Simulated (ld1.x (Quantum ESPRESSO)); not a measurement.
**tantalum: PAW pseudisation with Wu–Cohen, scalar-relativistic reference atom.**

ld1.x (Quantum ESPRESSO) 7.5 was run on this input:

```
&input
   title='Ta', zed=73., rel=1, dft='WC', iswitch=3,
   config='[Xe] 4f14 5d3 6s2 6p0',
   nld=3, rlderiv=2.50, eminld=-7.0, emaxld=5.0, deld=0.02
 /
 &inputp
   pseudotype=3, lpaw=.true., tm=.true., lloc=-1, rcloc=2.15,
   nlcc=.true.,
   which_augfun='BESSEL', rmatch_augfun=1.25,
   file_pseudopw='Ta.UPF', file_wfcaegen='ae.wfc', file_wfcncgen='nc.wfc', file_beta='beta', file_chi='chi', file_wfcusgen='us.wfc'
 /
6
5S  1  0   2.00   0.00  1.70  2.05  0.0
6S  2  0   2.00   0.00  1.70  2.05  0.0
5P  2  1   6.00   0.00  1.85  2.00  0.0
6P  3  1   0.00   0.00  1.85  2.00  0.0
5D  3  2   3.00   0.00  2.20  2.30  0.0
5D  3  2   0.00   0.75  2.20  2.30  0.0
 &test
   configts(1)='5s2 5p6 5d3 6s2 6p0'
 /
```

Command:

```bash
ld1.x < Ta.in > Ta.out
```

Output (shortened: banner, matrices, multipoles, cross overlaps and the repeated all-electron block are left out):

```
Program LD1 v.7.5
     --------------------------- All-electron run ----------------------------

     Ta
     scalar relativistic calculation

     atomic number is 73.00
     dft =WC   lsd =0 sic =0 latt =0  beta=0.20 tr2=1.0E-14
     Exchange-correlation= WC
                           (   1   4  11   4   0   0   0)
     mesh =1273 r(mesh) = 100.43799 a.u. xmin = -7.00 dx = 0.01250
     1 Ry =  13.60569312 eV, c = 137.03599908

     n l     nl                  e(Ry)          e(Ha)          e(eV)
     1 0     1S 1( 2.00)     -4951.3138     -2475.6569    -67366.0561
     2 0     2S 1( 2.00)      -850.6691      -425.3346    -11573.9433
     2 1     2P 1( 6.00)      -745.5098      -372.7549    -10143.1777
     3 0     3S 1( 2.00)      -194.8601       -97.4300     -2651.2061
     3 1     3P 1( 6.00)      -163.5861       -81.7931     -2225.7025
     4 0     4S 1( 2.00)       -39.7140       -19.8570      -540.3366
     4 1     4P 1( 6.00)       -29.4549       -14.7274      -400.7541
     3 2     3D 1(10.00)      -127.0831       -63.5416     -1729.0538
     5 0     5S 1( 2.00)        -5.3658        -2.6829       -73.0058
     5 1     5P 1( 6.00)        -2.8954        -1.4477       -39.3943
     4 2     4D 1(10.00)       -16.3241        -8.1620      -222.1005
     4 3     4F 1(14.00)        -1.8155        -0.9078       -24.7014
     5 2     5D 1( 3.00)        -0.2661        -0.1330        -3.6201
     6 0     6S 1( 2.00)        -0.4030        -0.2015        -5.4834
     6 1     6P 1( 0.00)        -0.0991        -0.0495        -1.3480

     final scf error:  6.8E-15 reached in  29 iterations

     Etot =  -31206.879742 Ry,  -15603.439871 Ha, -424591.229102 eV

     Ekin =   34292.788069 Ry,   17146.394034 Ha,  466577.150796 eV
     Encl =  -77080.967068 Ry,  -38540.483534 Ha,-1048739.983550 eV
     Eh   =   12209.230709 Ry,    6104.615354 Ha,  166115.046288 eV
     Exc  =    -627.931452 Ry,    -313.965726 Ha,   -8543.442636 eV

     normalization and overlap integrals

     s(1S/1S) =  1.000000  <r> =   0.0187  <r2> =    0.0005  r(max) =   0.0116
     s(2S/2S) =  1.000000  <r> =   0.0790  <r2> =    0.0074  r(max) =   0.0670
     s(2P/2P) =  1.000000  <r> =   0.0706  <r2> =    0.0061  r(max) =   0.0549
     s(3S/3S) =  1.000000  <r> =   0.2048  <r2> =    0.0480  r(max) =   0.1891
     s(3P/3P) =  1.000000  <r> =   0.2049  <r2> =    0.0487  r(max) =   0.1868
     s(4S/4S) =  1.000000  <r> =   0.4588  <r2> =    0.2376  r(max) =   0.4315
     s(4P/4P) =  1.000000  <r> =   0.4877  <r2> =    0.2707  r(max) =   0.4480
     s(3D/3D) =  1.000000  <r> =   0.1856  <r2> =    0.0404  r(max) =   0.1510
     s(5S/5S) =  1.000000  <r> =   1.0998  <r2> =    1.3606  r(max) =   0.9847
     s(5P/5P) =  1.000000  <r> =   1.2943  <r2> =    1.9041  r(max) =   1.1298
     s(4D/4D) =  1.000000  <r> =   0.5231  <r2> =    0.3174  r(max) =   0.4593
     s(4F/4F) =  1.000000  <r> =   0.6395  <r2> =    0.5212  r(max) =   0.4424
     s(5D/5D) =  1.000000  <r> =   2.2521  <r2> =    6.2711  r(max) =   1.5833
     s(6S/6S) =  1.000000  <r> =   3.2757  <r2> =   12.2389  r(max) =   2.7789
     s(6P/6P) =  1.000000  <r> =   4.9098  <r2> =   28.3575  r(max) =   3.8460

     ------------------------ End of All-electron run ------------------------

     --------------------- Generating PAW atomic setup --------------------

      Generating local potential from pseudized AE potential:
      Matching radius rcloc =   2.1500

      Local pseudo, rcloc= 2.137 Estimated cut-off energy=     5.47 Ry

      Computing core charge for nlcc:

       r > 0.88 : true rho core
       r < 0.88 : rho core = a sin(br)/r    a=  32.78  b=   3.01

      Integrated core pseudo-charge :  13.47
      Wfc-us  5S rcutus= 2.033  Estimated cut-off energy=    13.85 Ry
      Wfc-us  6S rcutus= 2.033  Estimated cut-off energy=    28.22 Ry
      Wfc-us  5P rcutus= 1.983  Estimated cut-off energy=    21.62 Ry
      Wfc-us  6P rcutus= 1.983  Estimated cut-off energy=    39.58 Ry
      Wfc-us  5D rcutus= 2.304  Estimated cut-off energy=    21.58 Ry
      Wfc-us  5D rcutus= 2.304  Estimated cut-off energy=    28.48 Ry

     Required augmentation: BESSEL   radius:    1.250000
     Suggested rho cutoff for augmentation:  62.11 Ry

     Estimated PAW energy = -724.160100 Ryd

     ------------------- End of pseudopotential generation -------------------

     Computing logarithmic derivative in   2.49880
     Computing logarithmic derivative in   2.49880
     Computing the partial wave expansion
     R is outside the sphere for l=    0 j= 0.00
     R is outside the sphere for l=    0 j= 0.00
     R is outside the sphere for l=    1 j= 0.00
     R is outside the sphere for l=    1 j= 0.00
     R is outside the sphere for l=    2 j= 0.00
     R is outside the sphere for l=    2 j= 0.00

     ---------------------- Testing the pseudopotential ----------------------

     Ta
     scalar relativistic calculation

     atomic number is 73.00   valence charge is 13.00
     dft = SLA  PW   WCX  PBC   lsd =0 sic =0 latt =0  beta=0.20 tr2=1.0E-14
     mesh =1273 r(mesh) = 100.43799 xmin = -7.00 dx = 0.01250

     n l     nl             e AE (Ry)        e PS (Ry)    De AE-PS (Ry)
     1 0     5S   1( 2.00)       -5.36583       -5.36576       -0.00007
     2 1     5P   1( 6.00)       -2.89543       -2.89538       -0.00005
     3 2     5D   1( 3.00)       -0.26607       -0.26605       -0.00002
     2 0     6S   1( 2.00)       -0.40302       -0.40302       -0.00000
     3 1     6P   1( 0.00)       -0.09908       -0.09908       -0.00000

     eps = 2.0E-15  iter =  6

     Etot =  -31206.879742 Ry,  -15603.439871 Ha, -424591.229102 eV
     Etotps =  -724.160110 Ry,    -362.080055 Ha,   -9852.700223 eV

     Ekin =     226.696908 Ry,     113.348454 Ha,    3084.368558 eV
     Encl =    -413.161355 Ry,    -206.580678 Ha,   -5621.346607 eV
     Ehrt =      90.236071 Ry,      45.118035 Ha,    1227.724286 eV
     Ecxc =    -627.931733 Ry,    -313.965866 Ha,   -8543.446460 eV
     (Ecc =     -30.126289 Ry,     -15.063144 Ha,    -409.889043 eV)

     ---------------------- End of pseudopotential test ----------------------
```

The ghost test of this file was not conclusive. Its overlap operator is not positive definite in a basis up to 400 Ry (lowest eigenvalue s -0.02), so the file is unfit for use: the generalised eigenproblem breaks down once the basis is large enough, and its test numbers describe a broken file.

Generation and configuration tests took about 5.1 s on one core of a shared server CPU.
